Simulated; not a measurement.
Computed with an electronic-structure code on PBE0-D4/def2-TZVP structures; ΔE is electronic, products minus reactants. CBS: MP2 limit from def2 TZ/QZ plus the TZ coupled-cluster correction, frozen cores. Functionals use def2-TZVPP. B3LYP here is the variant with VWN-RPA as its local correlation; programs differ in this. Elements past krypton have def2 core potentials. For I outer-core shells are correlated without core-valence functions, which leaves a few kJ/mol of doubt a bond. One conformer a species, not always the lowest.

`F[SiH2]I` + `FC[SiH3]` → `F[SiH2]C(F)[SiH3]` + HI  (formal exchange of groups at the Si–I bond)

Task: Is it downhill or uphill in electronic energy at CCSD(T)/CBS, and by how much? (An estimate is asked.)

Result: Computed: Uphill: ΔE = +1.01 eV.

Task: What do these levels give: B3LYP-D4, ωB97X-V, ωB97M-V, B2PLYP, PBE, r2SCAN, B3LYP, CCSD/def2-TZVPP, MP2/def2-QZVPP, SCS-MP2/def2-QZVPP, MP2/CBS(def2), CCSD/CBS(def2)? (Estimate.)

Result: Computed: B3LYP-D4 0.96, ωB97X-V 0.96, ωB97M-V 0.96, B2PLYP 1.01, PBE 1.00, r2SCAN 1.01, B3LYP 1.00, CCSD/def2-TZVPP 0.95, MP2/def2-QZVPP 1.08, SCS-MP2/def2-QZVPP 1.05, MP2/CBS(def2) 1.11, CCSD/CBS(def2) 1.02 eV.

Largest T1 diagnostic among the species: 0.012.

The D4 term adds −0.05 eV with B3LYP and −0.03 eV with PBE0; it sums over pairs of atoms, weighted by their polarisabilities, and B3LYP, whose exchange is more repulsive, gets the larger term. In def2-TZVPP, CCSD(T) changes the Hartree–Fock value by −0.16 eV (the triples alone add −0.01 eV) and MP2 changes it by −0.06 eV. From PBE to PBE0 (25 % exact exchange), in def2-TZVPP and without D4, ΔE moves by +0.03 eV.

Wall times of runs on species here (2 to 11 atoms): PBE0-D4/def2-TZVPP single point (4 runs), 0.35 to 3.3 s each on 2 to 4 threads; wB97X-V/def2-TZVPP single point (4 runs), 0.9 to 8.5 s each on 2 to 4 threads; MP2/def2-QZVPP single point (3 runs), 5.5 to 34 s each on 2 to 4 threads; PBE0-D4/def2-TZVP vibrational analysis (3 runs), 3.6 to 55 s each on 2 threads. They ran on Arm Neoverse V1 or Arm Neoverse V2 (where recorded). Some hosts were shared with other jobs. The program was a development build.
